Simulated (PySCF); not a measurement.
Cost against size for one kind of job: PBE0-D3(BJ)/def2-SVP geometry optimisation, gas phase in PySCF; work: geometry optimisation from a GFN2-xTB start shaken at random. Hardware: one thread, Arm Neoverse V2 (aarch64), no GPU, shared host. Other jobs ran on the host; a repeat could differ by tens of per cent or more. Peak memory is the resident size of the whole Python process, interpreter and libraries included.

| species (SMILES) | atoms | electrons | basis functions | SCF cycles | gradient evaluations | wall time | peak memory |
| --- | --- | --- | --- | --- | --- | --- | --- |
| BNC1CC1 | 13 | 38 | 110 | 66 | 11 | ? | ? |
| BN1C[C@@H]1C | 13 | 38 | 110 | 61 | 11 | 35 s | 0.51 GiB |
| C=CO[SiH2]C#N | 11 | 52 | 113 | 56 | 8 | 29 s | 0.46 GiB |
| BC[Si@H](P)Cl | 12 | 64 | 117 | 63 | 11 | 60 s | 0.52 GiB |
| O=C[NH][GeH2][PH2] | 11 | 74 | 122 | 50 | 7 | 41 s | 0.52 GiB |
| C=C[CH2][GeH2][PH2] | 14 | 74 | 137 | 71 | 11 | 93 s | 0.53 GiB |
| CC(=O)O[SiH2]C(Cl)(Cl)Cl | 14 | 104 | 167 | 49 | 7 | 1.9 min | 0.76 GiB |
| C[P@@]1(=[Se])CCC=C1[SiH3] | 19 | 104 | 193 | 60 | 9 | 3.8 min | 0.91 GiB |

**Question.** Estimate the withheld figures.

**Answer.** `BNC1CC1`: 32 s, 0.45 GiB.

**Question.** Which species took longest, and how many times the shortest run?

**Answer.** `C[P@@]1(=[Se])CCC=C1[SiH3]`, at 3.8 min: about 7.9 times the shortest (29 s).
